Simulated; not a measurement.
**Ligand exchange: SiH(CH3)(NH2)2 + NH3 → SiH(NH2)3 + CH4**

Species: SiH(CH3)(NH2)2, singlet; NH3 (ammonia) `N`, singlet; SiH(NH2)3, singlet; CH4 (methane) `C`, singlet. The partners trade CH3 for NH2: Si–CH3 and H–NH2 bonds give way to Si–NH2 and H–CH3.

Shapes, held fixed at every level: PBE0-D4/def2-TZVP. Flexible molecules stand in one conformer, not always the lowest. Programs: an electronic-structure code. The zero-point and thermal change to 298 K, harmonic and unscaled (PBE0-D4/def2-TZVP), is +0.3 kJ/mol.

| level | kind | ΔH(298 K) (kJ/mol) | less CCSD(T)/CBS estimate |
| --- | --- | --- | --- |
| HF/def2-SVP | Hartree–Fock | -77.2 | -6.2 |
| r2SCAN-D4/def2-TZVPP | meta-GGA | -72.1 | -1.1 |
| BHLYP-D4/def2-TZVPP | global hybrid | -76.4 | -5.4 |
| r2SCAN0-D4/def2-TZVPP | global hybrid | -72.8 | -1.8 |
| MP2/def2-SVP | perturbation theory | -73.1 | -2.1 |
| CCSD/def2-SVP | coupled cluster or CI | -71.5 | -0.5 |
| CCSD/def2-TZVPP | coupled cluster or CI | -72.2 | -1.2 |
| CCSD(T)/CBS estimate | coupled cluster or CI | -71.0 | 0.0 |

The highest level, CCSD(T)/CBS estimate, gives ΔH(298 K) = -71.0 kJ/mol; the levels span -77.2 to -71.0. The column of differences is taken from that level and isn't an error. No measured value is set beside it here. The CBS estimate extrapolates MP2 from def2-TZVPP and def2-QZVPP and adds CCSD(T) − MP2 in the triple-zeta set, cores frozen.

Cost: 24 of the runs behind this (inputs of 4 to 12 atoms) took 0.2 s to 1.8 min of wall time each (median 2.3 s), on 2 to 4 threads of various AMD EPYC and Arm Neoverse processors (where recorded). Among them: BHLYP-D4/def2-TZVPP single point (4 runs), 0.25 to 2.4 s each; PBE0-D4/def2-TZVP vibrational analysis (4 runs), 1.7 s to 1.8 min each. This isn't a like-for-like benchmark. Some hosts were shared, and the program was a development build.
